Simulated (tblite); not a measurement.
Species: C13H10S.
Structure used (GFN2-xTB), in Å, numbered top down from 1:
```
atom  x, y, z in Å
S1     5.3543   -0.6680   -1.4252
C2     4.4728   -0.1566   -0.1537
C3     3.0416   -0.1124   -0.0918
C4     2.2460   -0.5197   -1.1712
C5     0.8742   -0.4703   -1.0891
C6     0.2425   -0.0065    0.0682
C7    -1.2214    0.0508    0.1516
C8    -1.8575    1.1371    0.7506
C9    -3.2368    1.1924    0.8214
C10   -4.0029    0.1596    0.3068
C11   -3.3811   -0.9279   -0.2843
C12   -2.0025   -0.9806   -0.3674
C13    1.0337    0.4018    1.1447
C14    2.4070    0.3485    1.0702
H15    5.0028    0.1855    0.7319
H16    2.7335   -0.8701   -2.0688
H17    0.2750   -0.7714   -1.9357
H18   -1.2656    1.9539    1.1374
H19   -3.7170    2.0448    1.2792
H20   -5.0804    0.2023    0.3660
H21   -3.9737   -1.7384   -0.6828
H22   -1.5227   -1.8388   -0.8150
H23    0.5587    0.7428    2.0529
H24    3.0078    0.6610    1.9126
```

Method: GFN2-xTB as coded in tblite; computed harmonic values from a numerical Hessian at the method's own geometry, unscaled. This tight-binding method is rough: wavenumbers can miss measured ones by several per cent, in bad cases by 10 to 20. One conformer, not necessarily the lowest.

Harmonic wavenumbers (cm⁻¹): 39.9, 68.1, 79.8, 100.0, 159.3, 193.9, 259.0, 300.9, 362.7, 370.8, 378.6, 415.0, 480.2, 524.5, 559.4, 588.0, 603.8, 665.1, 685.7, 709.8, 752.2, 783.7, 833.1, 835.8, 863.5, 877.7, 903.9, 921.3, 927.2, 932.6, 933.6, 963.7, 1000.5, 1069.9, 1079.0, 1087.2, 1122.1, 1139.3, 1182.4, 1185.4, 1201.2, 1221.8, 1268.0, 1281.4, 1295.1, 1318.6, 1320.0, 1343.3, 1408.0, 1433.7, 1457.9, 1493.7, 1544.5, 1580.7, 1582.5, 1600.1, 2970.8, 3072.6, 3074.9, 3076.2, 3082.7, 3084.1, 3087.4, 3089.0, 3094.7, 3095.1.

A = 2500, B = 246.8, C = 229.6 MHz; mass 198.050 u (most abundant isotopes); point group C1, symmetry number 1.

Q: What is the zero-point energy?

A: ½Σν̃ = 40008 cm⁻¹ = 478.60 kJ/mol.

Q: Give the ideal-gas entropy at 400 K and 1 bar in the rigid-rotor, harmonic-oscillator model (classical rotation).

A: Translation 180.92, rotation 137.95, vibration 205.22: S = 524.1 J/(mol K).

Q: And Cp and H(400 K) − H(0)?

A: Cp = 261.82 J/(mol K), of which vibrations give 228.56 (their classical limit is 66 R = 548.8); H(400 K) − H(0) = 56.96 kJ/mol without the zero-point energy, 43.65 from vibrations.

Q: Blend soft modes into free rotors: weight 1/[1 + (100 cm⁻¹/ν̃)⁴] for the oscillator and the rest for a rotor with moment μB/(μ + B), μ = h/(8π²ν), B = 10⁻⁴⁴ kg m². What vibrational entropy results?

A: 188.20 J/(mol K) in place of 205.22, which changes −T·S at 400 K by +6.81 kJ/mol.

Q: What must be added to the electronic energy to get the Gibbs energy at 400 K and 1 bar?

A: ZPE + [H(400 K) − H(0)] − T·S = 478.60 + 56.96 − 209.64 = 325.92 kJ/mol.

Hindered rotation and anharmonicity are outside this model. Other conformers, if any are populated, would add a mixing term that is left out. The structure is chiral; the term R ln 2 for an equal mix with its mirror image is left out.

The GFN2-xTB harmonic vibrations run behind this (24 atoms in its input) took 2.5 s (wall time) on one thread of Arm Neoverse N1. The host was shared, so the time is rough.
